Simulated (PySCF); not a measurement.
Can point charges reproduce the dipole moment of `c1(C(=O)C)ccc(S)cc1`?

Coordinates (GFN2-xTB, Å) and charges (e) from the PBE0/pcSseg-1 density (PySCF):

```
atom       x       y       z  Mulliken      IAO  Hirshfeld  ESP-fitted
  C1  -2.995   0.072   0.045   -0.2540  -0.4788    -0.1251     -0.5807
  C2  -1.851   0.223  -0.929   +0.2662  +0.3790    +0.1587     +0.6172
  O3  -2.044   0.458  -2.102   -0.3655  -0.4256    -0.2343     -0.5059
  C4  -0.477   0.076  -0.389   -0.3462  -0.0793    -0.0267     +0.0435
  C5  -0.197  -0.236   0.942   -0.0123  -0.1333    -0.0367     -0.3477
  C6   1.108  -0.355   1.373   +0.0286  -0.1676    -0.0607     +0.0763
  C7   2.161  -0.162   0.483   -0.3520  -0.0796    -0.0042     -0.1831
  S8   3.806  -0.318   1.091   +0.0455  +0.0329    -0.0101     -0.2134
  C9   1.896   0.146  -0.848   +0.0194  -0.1691    -0.0583     -0.0340
 C10   0.591   0.261  -1.270   +0.0455  -0.1109    -0.0317     -0.1985
 H11  -2.899   0.792   0.854   +0.1432  +0.1599    +0.0523     +0.1614
 H12  -2.995  -0.931   0.467   +0.1441  +0.1609    +0.0534     +0.1618
 H13  -3.932   0.241  -0.479   +0.1434  +0.1694    +0.0520     +0.1667
 H14  -0.993  -0.393   1.652   +0.0825  +0.1558    +0.0540     +0.1668
 H15   1.325  -0.600   2.401   +0.0889  +0.1588    +0.0510     +0.1547
 H16   4.413  -0.062  -0.066   +0.1416  +0.0979    +0.0643     +0.2296
 H17   2.708   0.294  -1.545   +0.0911  +0.1521    +0.0511     +0.1286
 H18   0.366   0.500  -2.299   +0.0902  +0.1774    +0.0515     +0.1565
```

Form Σ q r in debye for every column and set it beside the full dipole.

The full density gives (1.11, -0.36, 1.86) D, 2.19 D in size; dipole vectors point from the negative to the positive end.

```tsv
scheme	μx	μy	μz	size (D)	share of the full size (%)	angle to the full dipole (°)
Mulliken	1.06	-0.53	2.84	3.07	140	10
IAO	1.92	-0.59	2.87	3.51	160	3
Hirshfeld	1.32	-0.37	1.75	2.22	101	6
ESP-fitted	1.07	-0.36	1.88	2.19	100	1
```

Which set comes closest?

Length of the difference vector: ESP-fitted 0.04 D, Hirshfeld 0.24 D, Mulliken 0.99 D, IAO 1.32 D. Closest: ESP-fitted. ESP charges are fitted to the potential around the molecule, whose slowest-falling term is the dipole's. 

What is left for the Hirshfeld atoms' own dipoles?

The shares of the density sum to the whole, so what Σ q r misses lies in dipoles about the nuclei. The atomic dipoles sum to (1.11, -0.36, 1.86) − (1.32, -0.37, 1.75) = (-0.21, 0.01, 0.11) D, 0.24 D in size.

With the origin at the mean of the coordinates, (0.000, 0.000, -0.034) Å, which are the largest single terms, by size, of the IAO dipole along the direction of the full one?

O3 +5.84, C1 +3.35, C2 -3.15, H15 +2.16, H13 -1.95 D; all 18 atoms together +3.50 D. The single terms depend on the origin, their sum doesn't.

Give the size of the full dipole in other units.

2.19 D = 0.863 au = 0.457 e·Å = 7.32 × 10⁻³⁰ C·m.

Isolated species at its GFN2-xTB geometry (one conformer only).

The values belong to the conformer `[CH3:1][C:2](=[O:3])[c:4]1[cH:5][cH:6][c:7]([SH:8])[cH:9][cH:10]1`: C1–C2–C4–C5 2°, H–S8–C7–C6 180°.

Timing: the PBE0/pcSseg-1 NMR shielding run behind this (18 atoms in its input) took 50 s on one thread of Arm Neoverse V1, with a peak memory of 0.96 GiB. The host was shared, so the time is rough.
